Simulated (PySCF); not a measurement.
# NMR data sheet: CH₉NO₃SSi₃

```
Formula                               : CH9NO3SSi3
SMILES                                : CS[Si@@H]1O[SiH2]O[Si@@H](N)O1
InChI                                 : InChI=1S/CH9NO3SSi3/c1-6-9-4-7-3-8(2)5-9/h8-9H,2,7H2,1H3/t8-,9-/m1/s1
Point group of the computed structure : C1
Degrees of unsaturation               : 1
Carbon signals                        : 1
Proton signals                        : 6
```

Structure with atom numbers: `[CH3:1][S:2][Si@@H:3]1[O:4][SiH2:5][O:6][Si@@H:7]([NH2:8])[O:9]1`. Each H is labelled by its parent atom. Ha(Si5) is cis to S2 on the ring; Hb(Si5) is trans to S2 on the ring.

PySCF calculation with geometry: PBE0-D3(BJ)/def2-SVP and GIAO PBE0/pcSseg-1 shieldings; isolated molecule, one computed conformer, non-relativistic, averaged over atoms made equivalent by symmetry, fast rotation or ring inversion.

δ = σ(ref) − σ, references computed at the same level: TMS for ¹H (31.27 ppm) and ¹³C (184.41 ppm) and ²⁹Si (351.99 ppm); NH3 for ¹⁵N (265.67 ppm); ¹⁷O (334.56 ppm) vs H2O; ³³S (495.66 ppm) against CS2.

| carbon | δC, type | δH (multiplicity) | HMBC from (2–3 bonds) | span of the C tensor (ppm) |
| --- | --- | --- | --- | --- |
| C1 | 10.3, CH3 | 1.96 (s) | H(Si3) | 27 |

Other nuclei:
| atoms | nucleus | environment | δ (ppm) | σ (ppm) |
| --- | --- | --- | --- | --- |
| H(Si3) | ¹H | hydrogen on a silicon bonded to 2 O, S, in a 6-membered ring | 5.47 | 25.80 |
| Ha(Si5) | ¹H | hydrogen on a silicon bonded to 2 O, in a 6-membered ring | 5.21 | 26.06 |
| Hb(Si5) | ¹H | hydrogen on a silicon bonded to 2 O, in a 6-membered ring | 5.19 | 26.08 |
| H(Si7) | ¹H | hydrogen on a silicon bonded to N, 2 O, in a 6-membered ring | 4.98 | 26.29 |
| H(N8) | ¹H | hydrogen on a nitrogen bonded to Si | 0.98 | 30.28 |
| Si3 | ²⁹Si | silicon bonded to 2 O, S, H, in a 6-membered ring | -20.2 | 372.2 |
| Si5 | ²⁹Si | silicon bonded to 2 O, 2 H, in a 6-membered ring | -32.3 | 384.3 |
| Si7 | ²⁹Si | silicon bonded to N, 2 O, H, in a 6-membered ring | -45.5 | 397.5 |
| N8 | ¹⁵N | nitrogen bonded to Si, 2 H | 36.3 | 229.4 |
| O9 | ¹⁷O | oxygen bonded to 2 Si, in a 6-membered ring | 109.3 | 225.3 |
| O4 | ¹⁷O | oxygen bonded to 2 Si, in a 6-membered ring | 107.1 | 227.4 |
| O6 | ¹⁷O | oxygen bonded to 2 Si, in a 6-membered ring | 99.5 | 235.0 |
| S2 | ³³S | sulfur bonded to C, Si | -138 | 633.9 |

δC 10.3: methyl carbon bonded to S. δH 5.47: hydrogen on a silicon bonded to 2 O, S, in a 6-membered ring. δH 5.21, 5.19: hydrogen on a silicon bonded to 2 O, in a 6-membered ring. δH 4.98: hydrogen on a silicon bonded to N, 2 O, in a 6-membered ring. δH 0.98: hydrogen on a nitrogen bonded to Si; labile proton, position sensitive to the medium.

OH/NH shifts are gas-phase values; hydrogen bonding in solution moves them, usually downfield. Shifts are as computed. Against solution values, carbons near 30 ppm lie about +2 ppm off and those near 130 ppm about +5 ppm. Of 1211 compounds with measured shifts, 218 miss one by over three times the rms of a fit or turn the order of signals round; such compounds aren't used in these exercises. Experimental scales use liquid or dissolved standards, which lie at an offset from isolated NH3 (liquid NH3: subtract about 20 ppm) and H2O (liquid H2O: subtract about 36 ppm). No couplings were computed; multiplicities are counted from neighbouring protons, with m where these are inequivalent, close in shift, in a saturated or five-membered ring or joined by F or P, and br s for small geminal =CH2 splittings.

Time and hardware: the PBE0/pcSseg-1 NMR shielding run behind this (18 atoms in its input) took 79 s on one thread (processor not recorded).
